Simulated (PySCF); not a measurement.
H$_{2}$Al$_{2}$F$_{4}$, singlet, geometry from GFN2-xTB (such geometries of metal compounds can be far from the true shape); PBE/STO-3G (PySCF).

The PySCF input:
```python
from pyscf import gto, scf, dft

mol = gto.M(
    atom='''
Al    1.26899936    0.00390037    0.00215817
Al   -1.26899936   -0.00390037   -0.00215817
H    -0.00373604    1.21325691    0.00411433
F     2.02790463    0.00134015    1.44625611
F     2.03278201    0.01114068   -1.43935016
H     0.00373604   -1.21325691   -0.00411433
F    -2.03278201   -0.01114068    1.43935016
F    -2.02790463   -0.00134015   -1.44625611
''',
    basis='sto-3g',
    verbose=4,
)

mf = dft.RKS(mol)
mf.xc = 'pbe'
mf.grids.atom_grid = (50, 194)
mf.kernel()
```

Output, abridged:

```
PySCF version 2.14.0

[INPUT] verbose = 4
[INPUT] num. atoms = 8
[INPUT] num. electrons = 64
[INPUT] charge = 0
[INPUT] spin (= nelec alpha-beta = 2S) = 0
[INPUT] symmetry False subgroup None
[INPUT] Mole.unit = angstrom
[INPUT] Symbol           X                Y                Z      unit          X                Y                Z       unit  Magmom
[INPUT]  1 Al     1.268999360000   0.003900370000   0.002158170000 AA    2.398061242648   0.007370631084   0.004078350230 Bohr   0.0
[INPUT]  2 Al    -1.268999360000  -0.003900370000  -0.002158170000 AA   -2.398061242648  -0.007370631084  -0.004078350230 Bohr   0.0
[INPUT]  3 H     -0.003736040000   1.213256910000   0.004114330000 AA   -0.007060092390   2.292723278636   0.007774956886 Bohr   0.0
[INPUT]  4 F      2.027904630000   0.001340150000   1.446256110000 AA    3.832184357437   0.002532516466   2.733027953879 Bohr   0.0
[INPUT]  5 F      2.032782010000   0.011140680000  -1.439350160000 AA    3.841401269843   0.021052834041  -2.719977599749 Bohr   0.0
[INPUT]  6 H      0.003736040000  -1.213256910000  -0.004114330000 AA    0.007060092390  -2.292723278636  -0.007774956886 Bohr   0.0
[INPUT]  7 F     -2.032782010000  -0.011140680000   1.439350160000 AA   -3.841401269843  -0.021052834041   2.719977599749 Bohr   0.0
[INPUT]  8 F     -2.027904630000  -0.001340150000  -1.446256110000 AA   -3.832184357437  -0.002532516466  -2.733027953879 Bohr   0.0

nuclear repulsion = 353.489236397154
number of shells = 24
number of NR pGTOs = 120
number of NR cGTOs = 40
basis = sto-3g
ecp = {}

******** <class 'pyscf.dft.rks.RKS'> ********
method = RKS
initial guess = minao
damping factor = 0
level_shift factor = 0
DIIS = <class 'pyscf.scf.diis.CDIIS'>
diis_start_cycle = 1
diis_space = 8
diis_damp = 0
SCF conv_tol = 1e-09
SCF conv_tol_grad = None
SCF max_cycles = 50
direct_scf = True
direct_scf_tol = 1e-13
XC library pyscf.dft.libxc version 7.1.2
    S. Lehtola, C. Steigemann, M. J. T. Oliveira, and M. A. L. Marques,  SoftwareX 7, 1–5 (2018)
XC functionals = pbe
    J. P. Perdew, K. Burke, and M. Ernzerhof,  Phys. Rev. Lett. 77, 3865 (1996)
    J. P. Perdew, K. Burke, and M. Ernzerhof,  Phys. Rev. Lett. 78, 1396 (1997)
    J. P. Perdew, K. Burke, and M. Ernzerhof,  Phys. Rev. Lett. 77, 3865 (1996)
    J. P. Perdew, K. Burke, and M. Ernzerhof,  Phys. Rev. Lett. 78, 1396 (1997)
radial grids:
    Treutler-Ahlrichs [JCP 102, 346 (1995); DOI:10.1063/1.469408] (M4) radial grids

becke partition: Becke, JCP 88, 2547 (1988); DOI:10.1063/1.454033
pruning grids: <function nwchem_prune>
grids dens level: 3
symmetrized grids: False
atomic radii adjust function: <function treutler_atomic_radii_adjust>
User specified grid scheme (50, 194)
small_rho_cutoff = 0
Set gradient conv threshold to 3.16228e-05
Initial guess from minao.
tot grids = 52472
init E= -873.210900106575
  HOMO = -0.42477437108374  LUMO = -0.114184560674092  gap/eV = 8.45158
cycle= 1 E= -872.890524445007  delta_E= 0.32  |g|= 0.873  |ddm|= 3.35
  HOMO = 0.061052916004372  LUMO = 0.144195021053062  gap/eV = 2.26241
cycle= 2 E= -871.130355863134  delta_E= 1.76  |g|= 2.69  |ddm|= 5.04
  HOMO = -0.0740273731947154  LUMO = 0.13410688592368  gap/eV = 5.66362
cycle= 3 E= -873.230693126215  delta_E= -2.1  |g|= 0.197  |ddm|= 3.46
  HOMO = -0.0863905534499703  LUMO = 0.129278868352037  gap/eV = 5.86866
cycle= 4 E= -873.242905058962  delta_E= -0.0122  |g|= 0.0444  |ddm|= 0.252
  HOMO = -0.0914831295600685  LUMO = 0.127568815572839  gap/eV = 5.96071
cycle= 5 E= -873.243702688387  delta_E= -0.000798  |g|= 0.00902  |ddm|= 0.0682
  HOMO = -0.0924757015734669  LUMO = 0.127771921694759  gap/eV = 5.99324
cycle= 6 E= -873.243733826181  delta_E= -3.11e-05  |g|= 0.000317  |ddm|= 0.0157
  HOMO = -0.0924695876317244  LUMO = 0.127733781175375  gap/eV = 5.99204
cycle= 7 E= -873.243733872302  delta_E= -4.61e-08  |g|= 2.06e-05  |ddm|= 0.000656
  HOMO = -0.0924682527244607  LUMO = 0.127733644001624  gap/eV = 5.99200
cycle= 8 E= -873.24373387236  delta_E= -5.8e-11  |g|= 1.71e-05  |ddm|= 6.03e-05
  HOMO = -0.092467266077616  LUMO = 0.127733593640129  gap/eV = 5.99197
Extra cycle  E= -873.243733872063  delta_E= 2.97e-10  |g|= 3.17e-05  |ddm|= 8.39e-05
converged SCF energy = -873.243733872063
```
